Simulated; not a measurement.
Zr(C5H4NH2)Cl3 (C5H6Cl3NZr). Charge 0, multiplicity 1. Geometry PBE-D4/def2-SVP; atoms count from 1.

| atom | x (Å) | y (Å) | z (Å) |
| --- | --- | --- | --- |
| Zr1 | 0.517 | 0.828 | 1.118 |
| C2 | -0.430 | -0.976 | -0.392 |
| N3 | -0.772 | -2.203 | 0.135 |
| C4 | -1.276 | 0.179 | -0.479 |
| C5 | -0.531 | 1.237 | -1.092 |
| C6 | 0.782 | 0.762 | -1.347 |
| C7 | 0.860 | -0.594 | -0.893 |
| H8 | -0.004 | -2.798 | 0.447 |
| H9 | -1.580 | -2.225 | 0.757 |
| H10 | -2.320 | 0.231 | -0.149 |
| H11 | -0.903 | 2.248 | -1.298 |
| H12 | 1.606 | 1.339 | -1.784 |
| H13 | 1.744 | -1.241 | -0.936 |
| Cl14 | 1.321 | 3.059 | 1.176 |
| Cl15 | 2.241 | -0.544 | 2.027 |
| Cl16 | -1.254 | 0.698 | 2.708 |

In the def2 sets Zr takes a core potential; there is no spin–orbit coupling.

Q: Estimate the Mulliken populations from the PBE0/def2-TZVP orbitals of the program.

A: 
```json
{"atom": "Zr1", "charge (e)": "1.02", "d electrons": "2.10"}
{"atom": "C2", "charge (e)": "0.15", "d electrons": "–"}
{"atom": "N3", "charge (e)": "-0.45", "d electrons": "–"}
{"atom": "C4", "charge (e)": "-0.21", "d electrons": "–"}
{"atom": "C5", "charge (e)": "-0.17", "d electrons": "–"}
{"atom": "C6", "charge (e)": "-0.17", "d electrons": "–"}
{"atom": "C7", "charge (e)": "-0.21", "d electrons": "–"}
{"atom": "H8", "charge (e)": "0.26", "d electrons": "–"}
{"atom": "H9", "charge (e)": "0.26", "d electrons": "–"}
{"atom": "H10", "charge (e)": "0.17", "d electrons": "–"}
{"atom": "H11", "charge (e)": "0.17", "d electrons": "–"}
{"atom": "H12", "charge (e)": "0.17", "d electrons": "–"}
{"atom": "H13", "charge (e)": "0.17", "d electrons": "–"}
{"atom": "Cl14", "charge (e)": "-0.38", "d electrons": "–"}
{"atom": "Cl15", "charge (e)": "-0.38", "d electrons": "–"}
{"atom": "Cl16", "charge (e)": "-0.38", "d electrons": "–"}
```
Mulliken values depend strongly on the basis.

Q: And the Mayer bond orders between heavy atoms (over 0.3)?

A: Zr1–C4 0.36 (2.49 Å); Zr1–C5 0.34 (2.48 Å); Zr1–C6 0.34 (2.48 Å); Zr1–C7 0.36 (2.49 Å); Zr1–Cl14 1.06 (2.37 Å); Zr1–Cl15 1.05 (2.38 Å); Zr1–Cl16 1.05 (2.38 Å); C2–N3 1.20 (1.38 Å); C2–C4 1.21 (1.43 Å); C2–C7 1.21 (1.43 Å); C4–C5 1.23 (1.43 Å); C5–C6 1.28 (1.42 Å); C6–C7 1.23 (1.43 Å).
